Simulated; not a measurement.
Reactions of BClH5NOSi, SMILES `NBO[SiH2]Cl`.

Computed with an electronic-structure code on PBE0-D4/def2-TZVP structures; ΔE is electronic, products minus reactants. CBS: MP2 limit from def2 TZ/QZ plus the TZ coupled-cluster correction, frozen cores. This one scheme is used for every species. For Ge outer-core shells are correlated without core-valence functions, which leaves a few kJ/mol of doubt a bond. Scalar relativity is left out up to krypton. Each species was taken in one conformer, which may not be the lowest.

Question: Order these by ΔE at CCSD(T)/CBS, lowest first. (Best estimate.)
A. `NBO[SiH2]Cl` + `CCCN` → `NBCN` + `CCO[SiH2]Cl`
B. `NBO[SiH2]Cl` + `C[O][GeH]([OH])[F]` → `NBO[SiH3]` + `C[O][Ge]([OH])([F])[Cl]`
C. `NBO[SiH2]Cl` → `NB(Cl)O[SiH3]`
D. `NBO[SiH2]Cl` + SiH₄ → `[SiH3]Cl` + `NBO[SiH3]`

Answer: D (+4.4 kcal/mol), C (+7.6 kcal/mol), B (+9.9 kcal/mol), A (+41.6 kcal/mol).

Largest T1 diagnostic: 0.012, for `C[O][GeH]([OH])[F]`.

Wall times of runs on species here: PBE0-D4/def2-TZVP vibrational analysis (7 runs), 9 s to 5.1 min each. They ran on 2 to 4 threads of various AMD EPYC, Arm Neoverse and Intel Xeon processors (where recorded). Some shared hosts; development build.
